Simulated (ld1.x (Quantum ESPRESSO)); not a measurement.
**berkelium (Bk), TM: configuration errors across variants**

| Quantity | Value |
| --- | --- |
| Element | Bk (Z = 97) |
| Generator | ld1.x (Quantum ESPRESSO) 7.5 |
| Type | norm-conserving Troullier–Martins (Kleinman–Bylander form) |
| Functional | PBE |
| Relativity | scalar-relativistic |
| Frozen core | [Xe] 4f14 |
| Valence charge | 29 |
| Reference configuration | 5d10 5f9 6s2 6p6 6d0 7s2 7p0 |
| Partial waves | 6p (bound): rc 2.50 bohr; 5d (bound): rc 0.90 bohr; 5f (bound): rc 1.05 bohr; 6s (bound): rc 1.60 bohr |
| Local potential | the s channel |
| Core correction | none |

Occupied shells without a wave of their own: 7s. They enter only through the test configuration that unscreens the potential.

All-electron excitation energies from the reference (eV): (1) 5d10 5f9 6s2 6p6 6d0 7s1 7p0 6.524; (2) 5d10 5f9 6s2 6p6 6d0 7s0 7p0 18.703; (3) 5d10 5f8 6s2 6p6 6d0 7s0 7p0 43.305; (4) 5d10 5f8 6s2 6p6 6d1 7s2 7p0 4.216; (5) 5d9 5f9 6s2 6p6 6d0 7s2 7p0 128.374; (6) 5d10 5f9 6s2 6p6 6d1 7s0 7p0 9.292; (7) 5d10 5f9 6s1 6p6 6d0 7s2 7p0 59.914.

For the base: The 7s level has no wave, so the channel is fitted at the deeper level alone: the likely source of the large errors.

2 further variants failed, have other tests or too few solved ones, and are left out.

Errors AE − PS in meV (a dash: test not solved or not reliable):

| change | (1) | (2) | (3) | (4) | (5) | (6) | (7) | bound ghosts |
| --- | --- | --- | --- | --- | --- | --- | --- | --- |
| base | -195 | -511 | -695 | -467 | -164 | -873 | -45 | none |
| wave 6s (bound): rc 1.60 bohr becomes 6s (bound): rc 1.14 bohr | -173 | -455 | -620 | -481 | -159 | -844 | -45 | none |
| wave 6s (bound): rc 1.60 bohr becomes 6s (bound): rc 1.28 bohr | -83 | -217 | -240 | -589 | -226 | -761 | -64 | none |
| wave 6s (bound): rc 1.60 bohr becomes 6s (bound): rc 1.50 bohr | -109 | -285 | -346 | -556 | -210 | -784 | -59 | none |
| wave 6s (bound): rc 1.60 bohr becomes 6s (bound): rc 1.70 bohr | -300 | -788 | -1121 | -376 | -115 | -998 | -32 | none |

Question: Give the same row for: wave 6s (bound): rc 1.60 bohr becomes 6s (bound): rc 1.98 bohr.

Answer: -1055, -2760, -4126, +62, +121, -2072, +17; bound ghosts: none.

Cost: 6 timed runs behind this needed 2.9 to 4.6 s of wall time each (median 3 s), on one thread (processor not recorded).
